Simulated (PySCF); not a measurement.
Hf(C5H4OH)Cl3, C5H5Cl3HfO (singlet state).
Cartesian coordinates in Å at the PBE0-D3(BJ)/def2-SVP level; atoms count from 1:
```xyz
15
C5H5Cl3HfO angstrom
Hf    -0.2868    0.4522   -1.3021
C      0.8795   -0.7099    0.6195
O      1.9579   -1.4614    0.3631
C      0.9425    0.6864    0.8422
C     -0.3870    1.1499    1.0513
C     -1.2634    0.0503    0.9255
C     -0.4854   -1.1018    0.6314
H      1.6914   -2.2740   -0.0848
H      1.8550    1.2785    0.8612
H     -0.6777    2.1805    1.2554
H     -2.3484    0.0802    1.0085
H     -0.8621   -2.1092    0.4580
Cl     1.2512    2.0577   -2.0834
Cl    -2.4299    1.1749   -1.9674
Cl     0.1304   -1.5305   -2.5344
```

Computed with PySCF 2.14.0, PBE0-D3(BJ)/def2-SVP geometry optimisation, gas phase, def2 core potentials past Kr.

Take the most abundant isotopes and a rigid rotor. The values belong to one conformer.

Problem. What are A, B and C (cm⁻¹)?

Solution. Ia = 642.39, Ib = 833.33, Ic = 858.04 u·Å²; 505379 MHz·u·Å²/I gives 786.7, 606.5 and 589.0 MHz, that is A = 0.02624, B = 0.02023, C = 0.01965 cm⁻¹.

Problem. Classify the top.

Solution. An asymmetric top. Ray's parameter κ = (2B − A − C)/(A − C) = -0.823; −1 is the prolate and +1 the oblate limit.

Problem. What does the inertial defect say?

Solution. Not planar: Δ = Ic − Ia − Ib = -617.68 u·Å². For a rigid frame Δ = −2 Σ m c², so Σ m c² = 308.84 u·Å² lies off the ab plane: 14.00 from hydrogen and 294.84 from heavier atoms. The atom farthest from that plane is 2.23 Å away.

Problem. Give the other two planar moments, Paa and Pbb, and the rms extents of the mass along the axes.

Solution. Paa = Σ m a² = (Ib + Ic − Ia)/2 = 524.49 and Pbb = Σ m b² = (Ia + Ic − Ib)/2 = 333.55 u·Å². With the mass M = 365.89 u, the rms extents √(P/M) along a, b and c are 1.20, 0.95, 0.92 Å.

Problem. List the rotational levels J(Ka,Kc) to J = 2 (K).

Solution. Above 0(0,0), as E/k:
J = 1: 1(0,1) 0.057, 1(1,1) 0.066, 1(1,0) 0.067
J = 2: 2(0,2) 0.172, 2(1,2) 0.180, 2(1,1) 0.182, 2(2,1) 0.208, 2(2,0) 0.208

Problem. Which lines would a microwave search look for?

Solution. The dipole components are |μa| = 2.98 D, |μb| = 2.44 D, |μc| = 0.89 D. The squared components, which scale the intensities, stand as 1.00 : 0.67 : 0.09 (a : b : c). Some lines, for components of 0.1 D or more:

```json
{"type": "c", "branch": "Q", "J(Ka,Kc)": "3(2,2) ← 3(1,2)", "MHz": "515", "lower level (cm⁻¹)": "0.247"}
{"type": "c", "branch": "Q", "J(Ka,Kc)": "2(2,1) ← 2(1,1)", "MHz": "541", "lower level (cm⁻¹)": "0.127"}
{"type": "b", "branch": "Q", "J(Ka,Kc)": "2(2,1) ← 2(1,2)", "MHz": "593", "lower level (cm⁻¹)": "0.125"}
{"type": "b", "branch": "Q", "J(Ka,Kc)": "3(2,2) ← 3(1,3)", "MHz": "620", "lower level (cm⁻¹)": "0.244"}
{"type": "b", "branch": "R", "J(Ka,Kc)": "1(1,1) ← 0(0,0)", "MHz": "1376", "lower level (cm⁻¹)": "0.000"}
{"type": "c", "branch": "R", "J(Ka,Kc)": "1(1,0) ← 0(0,0)", "MHz": "1393", "lower level (cm⁻¹)": "0.000"}
{"type": "b", "branch": "R", "J(Ka,Kc)": "2(0,2) ← 1(1,1)", "MHz": "2209", "lower level (cm⁻¹)": "0.046"}
{"type": "a", "branch": "R", "J(Ka,Kc)": "2(1,2) ← 1(1,1)", "MHz": "2373", "lower level (cm⁻¹)": "0.046"}
{"type": "a", "branch": "R", "J(Ka,Kc)": "2(1,1) ← 1(1,0)", "MHz": "2408", "lower level (cm⁻¹)": "0.046"}
{"type": "c", "branch": "R", "J(Ka,Kc)": "2(1,1) ← 1(0,1)", "MHz": "2606", "lower level (cm⁻¹)": "0.040"}
{"type": "b", "branch": "R", "J(Ka,Kc)": "2(2,1) ← 1(1,0)", "MHz": "2949", "lower level (cm⁻¹)": "0.046"}
{"type": "a", "branch": "R", "J(Ka,Kc)": "3(1,2) ← 2(1,1)", "MHz": "3612", "lower level (cm⁻¹)": "0.127"}
{"type": "b", "branch": "R", "J(Ka,Kc)": "3(1,3) ← 2(0,2)", "MHz": "3723", "lower level (cm⁻¹)": "0.120"}
{"type": "c", "branch": "R", "J(Ka,Kc)": "3(1,2) ← 2(0,2)", "MHz": "3828", "lower level (cm⁻¹)": "0.120"}
{"type": "b", "branch": "R", "J(Ka,Kc)": "3(2,1) ← 2(1,2)", "MHz": "4186", "lower level (cm⁻¹)": "0.125"}
```

Stationary, but not proved a minimum. These are rigid-rotor constants of the computed structure; measured ground-state constants (B0) also hold zero-point vibration. Quadrupole hyperfine structure (35Cl) is left out.

Cost: the PBE0-D3(BJ)/def2-SVP geometry optimisation behind this (15 atoms in its input) took 7.5 min on one thread of Arm Neoverse V2, with a peak memory of 1 GiB. The host was shared with other jobs, which can slow a run.
